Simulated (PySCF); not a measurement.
Members of one family of related compounds. Level of theory: TDDFT CAM-B3LYP/def2-SVPD, vertical, gas phase, core orbitals frozen in the response in PySCF 2.14.0, density-fitted response routines. Geometries: PBE0-D3(BJ)/def2-SVP; one conformer of each isolated species. Triplets are in the Tamm–Dancoff approximation. 'Strongest' means the level of largest summed f among the lowest 10 singlets; it needn't be the same kind of state in each.

Question: Rank by computed lowest triplet energy, highest first.
A. `CB([SiH2]N(C)C)C`
B. `CC(=O)N[SiH2]N(C)C`
C. `CO[SiH2]N(C)C`
D. `CN(C)[SiH2]B(F)F`

Answer: C (6.06 eV), B (5.17 eV), D (4.63 eV), A (3.66 eV).

```csv
SMILES,T1 (eV),f (strongest),strongest (eV),α (au),HOMO (eV),LUMO (eV),S1 mainly
CO[SiH2]N(C)C,6.06,0.09,6.88,77.1,-7.93,1.28,H→L (69%)
CC(=O)N[SiH2]N(C)C,5.17,0.09,7.25,94.6,-7.90,0.91,H-1→L+1/L+2 (≥78%)
CN(C)[SiH2]B(F)F,4.63,0.11,8.04,74.9,-7.87,0.11,H→L (98%)
CB(C)[SiH2]N(C)C,3.66,0.05,7.19,101.9,-7.44,-0.09,H→L (79%)
```

H and L stand for HOMO and LUMO. A slash joins orbitals within 0.01 eV of each other, whose weights are summed (≥ marks a lower bound).

- `CO[SiH2]N(C)C`: Löwdin shares by element: HOMO nitrogen 56%, carbon 19% or more, silicon 6% (atoms not listed hold the other 19%); LUMO carbon 31%, silicon 22% (atoms not listed hold the other 47%).
- `CC(=O)N[SiH2]N(C)C`: Löwdin shares by element: HOMO nitrogen 53% or more, carbon 18% or more, silicon 5% (atoms not listed hold the other 23%); LUMO carbon 19% or more, silicon 14%, hydrogen 13% or more (atoms not listed hold the other 54%).
- `CN(C)[SiH2]B(F)F`: Löwdin shares by element: HOMO nitrogen 53%, carbon 17%, silicon 8% (atoms not listed hold the other 22%); LUMO boron 37%, fluorine 26%, silicon 24%.
- `CB(C)[SiH2]N(C)C`: Löwdin shares by element: HOMO nitrogen 51%, carbon 16% or more, silicon 9% (atoms not listed hold the other 24%); LUMO boron 40%, carbon 21% or more, silicon 16% (atoms not listed hold the other 23%).

Timing: 4 timed runs behind this (TDDFT CAM-B3LYP/def2-SVPD; inputs of 15 to 21 atoms) needed 81 s to 9.6 min of wall time each, on one thread of Arm Neoverse N1 (where recorded). Some hosts were shared with other jobs, which can slow a run.
